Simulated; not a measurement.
Consider the substitution at a C–N bond: `C=N/C=N/[SiH3]` + NH₃ → `N/C=N/[SiH3]` + `C=N`.

Isolated molecules relaxed with PBE0-D4/def2-TZVP; ΔE leaves out vibrations. CCSD(T)/CBS adds triple-zeta CCSD(T) − MP2 to the extrapolated MP2 energy (def2 sets, frozen cores). This one scheme is used for every species. Double bonds are as drawn, so ΔE can hold a change between cis and trans. DFT in def2-TZVPP. B3LYP here is the variant with VWN-RPA as its local correlation; programs differ in this. Each species was taken in one conformer, which may not be the lowest.

```
             level  ΔE (kJ/mol)
            B2PLYP        -24.1
              PBE0        -28.3
             B3LYP        -27.4
     HF/def2-QZVPP        -27.8
    MP2/def2-QZVPP        -18.5
SCS-MP2/def2-QZVPP        -19.1
      HF/CBS(def2)        -27.8
    CCSD/CBS(def2)        -20.3
```

Q: What does CCSD(T)/CBS give? (Estimate.)

A: The calculation gave: -18.3 kJ/mol. The listed levels differ from it by -5.8, -10.0, -9.1, -9.5, -0.2, -0.8, -9.5, -2.0 kJ/mol.

Largest T1 diagnostic among the species: 0.015.

The D4 term adds +3.2 kJ/mol with B3LYP and +1.9 kJ/mol with PBE0; it sums over pairs of atoms, weighted by their polarisabilities, and B3LYP, whose exchange is more repulsive, gets the larger term. In def2-TZVPP, CCSD(T) changes the Hartree–Fock value by +9.6 kJ/mol (the triples alone add +1.9 kJ/mol) and MP2 changes it by +9.3 kJ/mol.

CCSD(T)/CBS has its own doubt, a few kJ/mol and more with outer-core shells, so smaller differences from it don't rank the levels.

Wall times of runs on species here (4 to 11 atoms): PBE0-D4/def2-TZVPP single point (4 runs), 0.46 to 2.6 s each on 2 to 4 threads; PBE0-D4/def2-TZVP relaxation (4 runs), 2.4 to 39 s each on 2 to 4 threads; CCSD(T)/def2-QZVPP single point (2 runs), 10 to 21 s each on 2 threads; MP2/def2-QZVPP single point (2 runs), 14 to 20 s each on 2 to 4 threads. They ran on various AMD EPYC, Arm Neoverse and Intel Xeon processors (where recorded). Some hosts were shared, and the program was a development build.
